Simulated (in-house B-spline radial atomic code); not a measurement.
## Ionising Po⁹⁺ with different functionals

Computed with a radial B-spline atomic code at the basis-set limit: four-component Dirac-Coulomb Hamiltonian, Fermi nucleus of rms radius 5.5628 fm, spin-restricted, spherical fractional occupations for the functionals. The ionisation energy is the difference of two self-consistent energies, [Xe] 4f14 5d7 → [Xe] 4f14 5d6, without Breit or QED terms; ε is the level of the shell that loses the electron (mean over j). The electron is taken from both j subshells in proportion to 2j + 1, so the result is a j average, not the step between ground levels.

Hybrids are left out here: with spherical fractional occupations of an open shell their exact exchange keeps a self-interaction that integer-occupation calculations don't have.

```tsv
method	rung	ΔSCF (eV)	-ε(5d) (eV)
LDA VWN5	LDA	169.54	159.32
relativistic LDA	LDA	169.51	159.29
LDA PW92	LDA	169.53	159.31
LDA exchange-only	LDA	167.53	157.32
PBE	GGA	169.26	159.05
PBEsol	GGA	169.29	159.07
BLYP	GGA	169.01	158.79
RPBE	GGA	169.21	159.00
PW91	GGA	169.36	159.14
BP86	GGA	169.35	159.13
AM05	GGA	169.33	159.11
OLYP	GGA	169.85	159.62
```

Task: How do they compare with the NIST value?

Result: NIST lists 166 eV ± 2.2 (tabulated theory, ground level to ground level). Errors run from +1.53 to +3.85 eV; all lie within about twice that uncertainty, so the table can't rank the methods.

Cost: 12 timed runs behind this took 1.8 to 1.9 s of wall time each (median 1.8 s), on one thread (processor not recorded).
